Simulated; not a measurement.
Values are calculated unless marked as measured or tabulated.
Species: Ce2+. Configuration: [Kr] 4d10 4f2 5s1.75 5p6 5d0.25 (fractional occupations, a model configuration). Level of theory: Dirac Kohn-Sham, LDA (Slater exchange, VWN5 correlation), spin-unpolarised, spherical densities, finite nucleus; open shells are shared between the two j in proportion to 2j + 1; Fermi nuclear charge, rms radius 4.8771 fm (a radial shooting solver on a logarithmic mesh with Libxc functionals).

Normalised radial functions P(r) = r R(r) (large component), r in bohr:

r	5s1/2	5p3/2
0.002404	0.0692	0.0024
0.003732	0.0945	0.0054
0.005795	0.1223	0.0121
0.008998	0.1442	0.0260
0.01397	0.1423	0.0530
0.02169	0.0887	0.0992
0.03368	-0.0364	0.1611
0.0523	-0.1920	0.2024
0.08121	-0.2190	0.1378
0.1261	0.0428	-0.0909
0.1958	0.3429	-0.2929
0.304	0.0563	-0.0657
0.472	-0.4995	0.4048
0.7329	-0.0697	0.1947
1.138	0.8365	-0.5976
1.767	0.8030	-0.8373
2.744	0.2574	-0.4156
4.26	0.0247	-0.0752
6.615	0.0004	-0.0034

5s1/2: eigenvalue -50.885 eV, 4 radial nodes at r = 0.0303, 0.120, 0.316, 0.756 bohr, <r> = 1.54 bohr, 90 % of the charge inside 2.21 bohr. 5p3/2: eigenvalue -33.162 eV, 3 radial nodes at r = 0.109, 0.322, 0.822 bohr, <r> = 1.81 bohr, 90 % of the charge inside 2.64 bohr.

Cost: the calculation behind this took 0.18 s (wall time) on one thread (processor not recorded).
